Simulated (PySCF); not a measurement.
AlAs2H5, SMILES [AlH]([AsH2])[AsH2]. Heavy atoms are numbered as in [AlH:1]([AsH2:2])[AsH2:5]. Hydrogens are named by the atom that carries them.

Coordinates come from a B3LYP-D3(BJ)/def2-SVP optimisation. The structure was generated by enumeration; whether it is a known compound was not checked.

These are B3LYP/def2-TZVPD run with PySCF values and carry that method's errors.

Mulliken values depend strongly on the basis, most of all with diffuse functions as here. ESP charges are fitted to the potential on shells at 1.4 to 2.0 van der Waals radii. Atomic charges (e), one atom of each kind:

```tsv
atom	ESP fit	meta-Löwdin	IAO	Mulliken
Al1 (AlH)	0.58	0.46	0.53	0.28
As2 (AsH2)	-0.24	-0.17	-0.13	-0.32
H on As2	0.03	0.01	-0.02	0.11
H on Al1	-0.23	-0.14	-0.20	-0.10
```
